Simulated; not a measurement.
C2H4F2Si (`FC1(F)C[SiH2]1`), relaxed with RKS PBE0-D4/def2-TZVP from a PBE-D4/def2-SVP geometry. The force threshold is 0.005 eV/Å; the program also tests the step.

Charge 0, multiplicity 1.

Start:

```xyz
9

F    -1.868    0.749    0.352
C    -0.509    0.724    0.283
F    -0.015    1.956    0.590
C     0.079    0.065   -0.949
Si    0.474   -0.859    0.673
H    -0.655   -0.377   -1.646
H     0.886    0.630   -1.449
H     1.864   -0.751    1.210
H    -0.255   -2.136    0.935
```

```json
{"step": "1", "energy (eV)": "-15441.4849", "largest force (eV/Å)": "0.519", "largest move (Å)": "0.000"}
{"step": "2", "energy (eV)": "-15441.5217", "largest force (eV/Å)": "0.272", "largest move (Å)": "0.019"}
{"step": "3", "energy (eV)": "-15441.5279", "largest force (eV/Å)": "0.084", "largest move (Å)": "0.017"}
{"step": "4", "energy (eV)": "-15441.5282", "largest force (eV/Å)": "0.022", "largest move (Å)": "0.004"}
{"step": "5", "energy (eV)": "-15441.5282", "largest force (eV/Å)": "0.009", "largest move (Å)": "0.001"}
{"step": "6", "energy (eV)": "-15441.5282", "largest force (eV/Å)": "0.007", "largest move (Å)": "0.001"}
{"step": "7", "energy (eV)": "-15441.5282", "largest force (eV/Å)": "0.001", "largest move (Å)": "0.000"}
```

End:

```xyz
9

F    -1.846    0.741    0.348
C    -0.497    0.705    0.291
F    -0.017    1.933    0.583
C     0.083    0.059   -0.946
Si    0.473   -0.853    0.647
H    -0.647   -0.364   -1.630
H     0.869    0.626   -1.436
H     1.836   -0.742    1.206
H    -0.253   -2.105    0.937
```

Hardware: 2 threads of an Arm Neoverse V2 on a shared host. Wall time 39 s, peak host memory 0.42 GiB.
